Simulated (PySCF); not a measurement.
Structure problem from calculated spectra and properties.

Formula: C5H8O2Si.

| Item | Value |
| --- | --- |
| Triplet | lowest triplet excitation (Tamm–Dancoff): 3.51 eV [TDA B3LYP/def2-SVPD] |
| 13C NMR | chemical shifts (computed TMS as zero) by class: 194.1 (1 C), 99.7 (1 C), 87.3 (1 C), 41.2 (1 C), 5.2 (1 C) ppm [GIAO PBE0/pcSseg-1] |
| 1H NMR | chemical shifts (computed TMS as zero) by class: 5.02 (2 H), 3.55 (1 H), 2.51 (2 H), 2.24 (3 H) ppm [GIAO PBE0/pcSseg-1] |
| UV, first state | lowest singlet excitation: 3.98 eV (311 nm, f = 0.004) [TDDFT B3LYP/def2-SVPD] |
| Dipole | 4.69 D [B3LYP/def2-SVPD] |
| UV, strongest line | among the 8 lowest singlet transitions: S4 at 5.50 eV (225 nm, f = 0.234) [TDDFT B3LYP/def2-SVPD] |
| Polarisability | 95.2 au [B3LYP/def2-SVPD] |
| NMR, other nuclei | isotropic shieldings of nuclei other than C and H, by class: -305 (1 O), 322 (1 O), 380 (1 Si) ppm [GIAO PBE0/pcSseg-1] |
| Rotational structure | rotational constants A, B, C: 3.727, 0.781, 0.722 GHz [GFN2-xTB] |

Electronic properties: PySCF, gas phase, density fitting. Levels stand in brackets. The structure is a single GFN2-xTB conformer in the gas phase; no vibrational or solvent corrections. NMR values are class means; diastereotopic atoms form classes of their own.

Question: Propose a structure and show how it fits.

Answer: Numbering: `[CH3:1][C:2]#[C:3][C:4](=[O:5])[CH2:6][SiH2:7][OH:8]`. Its formula, C5H8O2Si, gives 3 degrees of unsaturation: 0 rings and 3 π bonds in the structure found. 5 carbons fall into 5 classes; from least to most shielded: ketone carbonyl carbon [C4] (194.1 ppm), alkyne carbon [C2] (99.7 ppm), alkyne carbon [C3] (87.3 ppm), sp3 carbon bound to silicon [C6] (41.2 ppm), propargylic carbon [C1] (5.2 ppm). Hydrogen classes from least to most shielded: 2 H on an oxygen-bound silicon, Si7 (5.02 ppm), 1 H on a silanol oxygen, O8 (3.55 ppm), 2 H on an sp3 carbon bound to silicon, C6 (2.51 ppm), 3 H on a propargylic carbon, C1 (2.24 ppm). The other shieldings belong to: -305 ppm, ketone oxygen [O5]; 322 ppm, silanol oxygen [O8]; 380 ppm, oxygen-bound silicon [Si7]. S1 is mainly HOMO→LUMO (weight 0.97); the largest Löwdin shares of the orbital it empties are 0.61 on the ketone oxygen, 0.09 on the sp3 carbon bound to silicon, 0.09 on the ketone carbonyl carbon and 0.08 on an alkyne carbon, of the orbital it fills 0.27 on the ketone carbonyl carbon, 0.24 on the ketone oxygen, 0.17 on an alkyne carbon and 0.11 on an alkyne carbon. The optimised geometry has point group C1 and is an asymmetric top. Structure: `[SiH2](CC(C#CC)=O)O`. Computed isomers that give other values at the same levels: `CC#CCC(=O)O[SiH3]` (13C chemical shifts (computed TMS as zero) by class: 174.7 (1 C), 86.7 (1 C), 78.4 (1 C), 30.4 (1 C), 4.8 (1 C) ppm); `Cc1occc1[SiH2]O` (13C chemical shifts (computed TMS as zero) by class: 165.7 (1 C), 146.4 (1 C), 120.1 (1 C), 115.9 (1 C), 16.6 (1 C) ppm); `C=C1CO[SiH2]C(=C)O1` (13C chemical shifts (computed TMS as zero) by class: 163.2 (1 C), 161.9 (1 C), 112.6 (1 C), 98.1 (1 C), 66.5 (1 C) ppm). The assignments are read from this structure; whether some other isomer fits the data as well wasn't checked.

Conformer computed: `[CH3:1][C:2]#[C:3][C:4](=[O:5])[CH2:6][SiH2:7][OH:8]`: C3–C4–C6–Si7 112°, C4–C6–Si7–O8 45°, H–O8–Si7–C6 -16°.

Wall-clock times with 16 atoms in the input: PBE0/pcSseg-1 NMR shielding (4 runs), 30 to 75 s each; TDDFT B3LYP/def2-SVPD, 63 s. They ran on one thread of various Arm Neoverse and Intel Xeon processors. This isn't a like-for-like benchmark. The hosts were shared, so the times are rough.
